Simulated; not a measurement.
Reaction (ligand exchange at a B–O bond): `BOB` + `CCNC` → `BN(C)CC` + `BO`

Calculated with an electronic-structure code (gas phase, PBE0-D4/def2-TZVP geometries, no zero-point term in ΔE). CCSD(T)/CBS is the MP2 limit (def2-TZVPP, def2-QZVPP) plus CCSD(T) − MP2 in def2-TZVPP, frozen cores. This one scheme is used for every species. Functionals use def2-TZVPP. HSE06 is defined as in plane-wave codes. Each species was taken in one conformer, which may not be the lowest.

```
             level  ΔE (kJ/mol)
           BLYP-D4        -52.9
        r2SCAN0-D4        -47.4
          HSE06-D4        -52.6
      CAM-B3LYP-D4        -46.2
           r2SCANh        -48.8
             HSE06        -49.5
SCS-MP2/def2-QZVPP        -43.3
    CCSD/CBS(def2)        -42.9
```

(1) What does CCSD(T)/CBS give? (Estimate.)

Largest T1 diagnostic among the species: 0.014.

Results:

(1) The program gave: -48.3 kJ/mol. The listed levels differ from it by -4.6, 0.9, -4.3, 2.1, -0.5, -1.2, 5.0, 5.4 kJ/mol.

From r2SCAN to r2SCAN0 (25 % exact exchange), in def2-TZVPP and without D4, ΔE moves by +4.7 kJ/mol. Leaving LDA and LC-ωPBE aside and taking each functional with its dispersion term where it has one, the values, not all of them listed here, spread over 21.9 kJ/mol, from PBE-D4 to BHLYP-D4. LDA lies −17.0 kJ/mol from PBE without D4.

CCSD(T)/CBS has its own doubt, a few kJ/mol and more with outer-core shells, so smaller differences from it don't rank the levels.

Wall times of runs on species here (5 to 15 atoms): HSE06-D4/def2-TZVPP single point, 0.86 s on 2 threads; PBE0-D4/def2-TZVP vibrational analysis (4 runs), 13 s to 17 min each on 2 to 4 threads. They ran on Intel Xeon Platinum 8259CL or Intel Xeon at 2.5 GHz (where recorded). Some hosts were shared with other jobs. The program was a development build.
